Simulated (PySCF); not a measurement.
C4H7As.
Bonds: C1–C2 (triple), C2–C3, C3–As4, As4–C5. Hydrogens: H6 on C1; H7, H8 on C3; H9 on As4; H10, H11, H12 on C5.

Torsions of this conformer, `[CH:1]#[C:2][CH2:3][AsH:4][CH3:5]`: C2–C3–As4–C5 -48°.

The closed-shell ground state was solved at several levels (PySCF, density fitting, gas phase). Geometry: PBE0-D3(BJ)/def2-SVP, one conformer, isolated molecule. The calculation is non-relativistic and has no spin–orbit coupling, an omission that weighs most on arsenic.

| level | basis functions | total energy (Eh) | HOMO (eV) | LUMO (eV) | gap (eV) | dipole (D) |
| --- | --- | --- | --- | --- | --- | --- |
| B97-D/pcSseg-1 | 144 | -2393.2090 | -5.78 | -0.50 | 5.28 | 0.49 |
| CAM-B3LYP/def2-SVPD | 174 | -2392.0764 | -8.15 | 1.08 | 9.23 | 0.47 |
| PBE0/STO-3G | 45 | -2364.8874 | -4.57 | 4.34 | 8.91 | 0.40 |
| B97-2/pcSseg-1 | 144 | -2392.7155 | -6.67 | 0.29 | 6.96 | 0.51 |
| PBE0/cc-pVTZ | 261 | -2392.0645 | -6.86 | 0.24 | 7.10 | 0.52 |
| mPW1PW91/pcSseg-1 | 144 | -2392.3226 | -6.94 | 0.32 | 7.26 | 0.51 |
| OPBE/pcSseg-1 | 144 | -2392.7604 | -5.80 | -0.44 | 5.36 | 0.52 |

(1) What might PBE0/6-31G* (102 basis functions) give for the same quantities?

(2) Over all these levels, which gives the widest orbital gap and which the narrowest?

(3) How much does the basis alone move the frontier levels among the 3 PBE0 rows (the withheld one included)?

(4) In the pcSseg-1 basis, how does the gap go with the fixed share of exact exchange?

(5) How far do the dipole and the HOMO energy spread over the levels?

## Answers

(1) Total energy -2391.6699 Eh, HOMO -6.66 eV, LUMO 0.56 eV, gap 7.22 eV, dipole 0.66 D.

(2) CAM-B3LYP/def2-SVPD (range-separated hybrid) has the widest, 9.23 eV, and B97-D/pcSseg-1 (GGA) the narrowest, 5.28 eV. Functional and basis both differ between the two, so the spread mixes both effects.

(3) The HOMO by 2.29 eV and the LUMO by 4.10 eV. By rising basis size (HOMO, LUMO in eV): STO-3G -4.57, 4.34; 6-31G* -6.66, 0.56; cc-pVTZ -6.86, 0.24.

(4) B97-D (0 %) 5.28 eV; OPBE (0 %) 5.36 eV; B97-2 (21 %) 6.96 eV; mPW1PW91 (25 %) 7.26 eV. Each rise in the share widens the gap here.

(5) The dipole runs from 0.40 to 0.66 D (mean 0.51 D) and the HOMO from -8.15 to -4.57 eV.

Note: B97-D ran without an empirical dispersion term, which enters the total energy and its gradient alone.

Run times: 8 timed runs behind this (inputs of 12 atoms) took 3.2 s to 2.8 min of wall time each (median 16 s), on one thread of Arm Neoverse V1 or Arm Neoverse V2. Of these: PBE0/STO-3G NMR shielding, 3.2 s; B97-2/pcSseg-1 NMR shielding, 11 s; TDDFT PBE0/6-31G*, 12 s; OPBE/pcSseg-1 NMR shielding, 20 s; PBE0/cc-pVTZ NMR shielding, 33 s; TDDFT CAM-B3LYP/def2-SVPD, 2.8 min. Each time covers all that its run computed. The hosts were shared with other jobs, which can slow a run.
